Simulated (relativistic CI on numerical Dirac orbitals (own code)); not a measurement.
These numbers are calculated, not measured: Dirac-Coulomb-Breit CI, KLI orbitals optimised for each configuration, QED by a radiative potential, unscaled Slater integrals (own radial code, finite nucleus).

Configuration list (outside the closed core [Kr]): 4d¹⁰4f¹⁴5s², 4d¹⁰4f¹⁴5s5p, 4d¹⁰4f¹⁴5s5d, 4d¹⁰4f¹⁴5s5f, 4d¹⁰4f¹⁴5s5g, 4d¹⁰4f¹⁴5p5d, 4d¹⁰4f¹³5s²5p, 4d¹⁰4f¹⁴5s6s, 4d¹⁰4f¹³5s²5d, 4d¹⁰4f¹⁴5p5g, 4d¹⁰4f¹⁴5d5f, 4d¹⁰4f¹⁴5s6p, 4d¹⁰4f¹³5s²5f, 4d⁹4f¹⁴5s²5p, 4d¹⁰4f¹⁴5s6d, 4d¹⁰4f¹³5s²6s, 4d¹⁰4f¹⁴5p², 4d¹⁰4f¹³5p³, 4d¹⁰4f¹⁴5d², 4d¹⁰4f¹³5p5d², 4d¹⁰4f¹⁴5f², 4d¹⁰4f¹³5p5f², 4d¹⁰4f¹⁴5p5f, 4d¹⁰4f¹³5p²5f, 4d¹⁰4f¹⁴5g², 4d¹⁰4f¹³5p5g², 4d¹⁰4f¹⁴5d5g, 4d¹⁰4f¹³5p5d5g. Double excitations out of closed p, d and f shells are left out; levels of such configurations are missing from the list, as are those of other unlisted configurations, and high levels can miss mixing partners. These lack a partner that the ground configuration has and come out too high: 4d¹⁰4f¹³5s²5d, 4d⁹4f¹⁴5s²5p, 4d¹⁰4f¹³5s²6s, 4d¹⁰4f¹³5s²5f.

At this charge energies of transitions that change n are usually good to better than 1 %, and those within a shell (Δn = 0) to a few per cent.

Outline of the computed level scheme of Ds XLIX. Lowest level of each configuration: 4d¹⁰4f¹⁴5s² ¹S0 at 0.000 eV; 4d¹⁰4f¹⁴5s5p ³P°0 at 97.486 eV; 4d¹⁰4f¹⁴5p² ³P0 at 218.804 eV; 4d¹⁰4f¹³5s²5p ³D3 at 464.822 eV; 4d¹⁰4f¹⁴5s5d ³D1 at 512.337 eV; 4d¹⁰4f¹⁴5p5d ³F°2 at 616.556 eV; 4d¹⁰4f¹⁴5s5f ³F°2 at 756.752 eV; 4d¹⁰4f¹⁴5p5f ³G3 at 861.327 eV; 4d¹⁰4f¹³5s²5d ³P°2 at 878.310 eV.

Some strong electric-dipole decays among the lowest 45 levels: 4d¹⁰4f¹⁴5p5d ³D°1 → 4d¹⁰4f¹⁴5p² ³P0 (6.2e+12 s⁻¹); 4d¹⁰4f¹⁴5p² ¹S0 → 4d¹⁰4f¹⁴5s5p ¹P°1 (5.7e+12 s⁻¹); 4d¹⁰4f¹⁴5s5d ³D2 → 4d¹⁰4f¹⁴5s5p ³P°1 (5.5e+12 s⁻¹); 4d¹⁰4f¹³5s²5d ³H°5 → 4d¹⁰4f¹³5s²5p ³G4 (5.0e+12 s⁻¹); 4d¹⁰4f¹⁴5s5p ¹P°1 → 4d¹⁰4f¹⁴5s² ¹S0 (4.2e+12 s⁻¹); 4d¹⁰4f¹⁴5p5d ³F°3 → 4d¹⁰4f¹⁴5s5d ³D2 (4.0e+12 s⁻¹); 4d¹⁰4f¹³5s²5d ³P°2 → 4d¹⁰4f¹³5s²5p ³D3 (4.0e+12 s⁻¹); 4d¹⁰4f¹⁴5p5d ³F°3 → 4d¹⁰4f¹⁴5p² ¹D2 (3.7e+12 s⁻¹).

LS names give the leading component of a level, which can be under half, so a name can repeat, a term be missing and a line seem to break the LS rules.

Time and hardware: the calculation behind this took 10 s on one thread of Intel Xeon Platinum 8259CL (Skylake/Cascade Lake). The host was shared, so the time is rough.
